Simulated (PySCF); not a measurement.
BaCl₂, charge +1, doublet, at the geometry of the source list (a state made from the parent by changing its charge; the spin is typed, not shown lowest) (core potentials on Ba).

The PySCF input:
```python
from pyscf import gto, scf, dft, solvent

mol = gto.Mole()
mol.atom = '''
    Ba    0.68230000   -0.54660000    0.63260000
    Cl    1.17770000    0.60480000   -1.68150000
    Cl   -1.85990000   -0.05820000    1.04880000
'''
mol.basis = 'def2-svp'
mol.ecp = {'Ba': 'def2-svp'}
mol.charge = 1
mol.spin = 1
mol.verbose = 3
mol.build()

mf = dft.UKS(mol)
mf.xc = 'b3lyp'
mf = mf.PCM()
mf.with_solvent.method = 'IEF-PCM'
mf.with_solvent.eps = 8.93
mf.kernel()
```

Task: What does this run give for the HOMO energy, number of basis functions, <S^2>?

Result: 
```yaml
HOMO energy: -9.41 eV
number_of_basis_functions: 59
"<S^2>": 0.756
```

These values belong to the state on which the SCF converged, which isn't shown to be the lowest.
